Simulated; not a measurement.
CH6GeO3, SMILES `[CH3][Ge]([OH])([OH])[OH]`. The species carries charge 0 and has multiplicity 1.

```xyz
11

C    -0.554   -1.365    0.750
Ge    0.090    0.221   -0.122
O     1.861    0.304   -0.093
O    -0.522    1.688    0.665
O    -0.417    0.280   -1.820
H    -0.072   -1.470    1.721
H    -1.633   -1.294    0.888
H    -0.325   -2.237    0.138
H     2.213    0.461   -0.973
H     0.194    2.293    0.872
H    -0.835    1.119   -2.027
```

(1) What are the harmonic wavenumbers in cm⁻¹ at PBE0-D4/def2-TZVP (finite differences of forces, unscaled)? (An estimate is asked.)

(2) Is this a minimum?

(3) Give the ideal-gas thermochemistry at 298.15 K and 1 bar (rigid rotor, harmonic oscillator; point group C3, symmetry number 3).

(4) And at 400, 500, 600, 800 and 1000 K?

## Answers

(1) The calculation gave: 101, 103, 103, 203, 203, 251, 252, 260, 321, 626, 715, 720, 720, 807, 807, 902, 915, 915, 1272, 1450, 1450, 3075, 3173, 3173, 3891, 3891, 3893.

(2) Yes, all 27 modes are real.

(3) Zero-point energy 204.5 kJ/mol; H(298) − E = 230.0 kJ/mol; entropy 368.7 J/(mol·K), of which translation 170.4, rotation 102.1, vibration 96.1; G(298) − E = 120.1 kJ/mol.

(4) 
```
T (K)  H − E (kJ/mol)  S (J/mol/K)  G − E (kJ/mol)
  400           244.2        409.4            80.4
  500           259.8        444.2            37.7
  600           276.7        475.0            -8.3
  800           313.1        527.3          -108.7
 1000           352.3        570.9          -218.7
```

Wall times of runs on this molecule (11 atoms): PBE0-D4/def2-TZVP relaxation, 35 s; PBE0-D4/def2-TZVP vibrational analysis, 3.3 min. They ran on 4 threads of AMD EPYC 7R43. The hosts were shared, and the program was a development build.
